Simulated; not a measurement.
All-electron atom: Rf2+ in [Rn] 5f14 7s1 7p(1/2: 1, 3/2: 0) (not the ground configuration). Method: Dirac Kohn-Sham, PBE, spin-unpolarised, spherical densities, finite nucleus; Fermi nuclear charge, rms radius 5.95 fm (estimated from 0.836 A^(1/3) + 0.57 fm); computed with a radial shooting solver on a logarithmic mesh with Libxc functionals. Some entries of the table are withheld. Estimate them.

orbital  occ.  eigenvalue (eV)  r(max) (bohr)  <1/r> (bohr^-1)
1s1/2       2        -157140.7       0.006357            155.8
2s1/2       2        -30844.64        0.03978            40.68
2p1/2       2        -29935.30        0.02712            40.87
2p3/2       4        -22743.71        0.03777            26.31
3s1/2       2        -8093.693         0.1133            14.53
3p1/2       2        -7662.146         0.1039            14.48
3p3/2       4        -5953.103         0.1247            10.61
3d3/2       4        -5276.127            (1)            10.51
3d5/2       6        -4958.649            (2)            9.848
4s1/2       2        -2219.179         0.2510            6.222
4p1/2       2        -2014.341         0.2457            6.125
4p3/2       4        -1542.325         0.2845            4.803
4d3/2       4        -1220.758         0.2708            4.632
4d5/2       6        -1139.082         0.2813            4.396
4f5/2       6        -715.4722         0.2329            4.168
4f7/2       8        -692.2654         0.2374            4.080
5s1/2       2        -540.0524         0.5066            2.844
5p1/2       2        -452.9679         0.5146              (3)
5p3/2       4        -326.5520         0.5905              (4)
5d3/2       4        -199.4024         0.6197            2.005
5d5/2       6        -180.9452         0.6428            1.908
6s1/2       2         -96.4334          1.049            1.193
6p1/2       2         -69.1940          1.125            1.073
6p3/2       4         -48.3460          1.337           0.8553
5f5/2       6         -38.6417         0.7353              (5)
5f7/2       8         -35.6437         0.7510              (6)
7s1/2       1         -20.8945          2.539           0.4491
7p1/2       1         -15.2960          2.964           0.3796
7p3/2       0         -12.6527          3.491           0.3240

Answer. 
(1) 3d3/2 r(max) (bohr): 0.09487
(2) 3d5/2 r(max) (bohr): 0.1002
(3) 5p1/2 <1/r> (bohr^-1): 2.735
(4) 5p3/2 <1/r> (bohr^-1): 2.222
(5) 5f5/2 <1/r> (bohr^-1): 1.431
(6) 5f7/2 <1/r> (bohr^-1): 1.388

The calculation behind this took 0.3 s of wall time on one thread (processor not recorded).
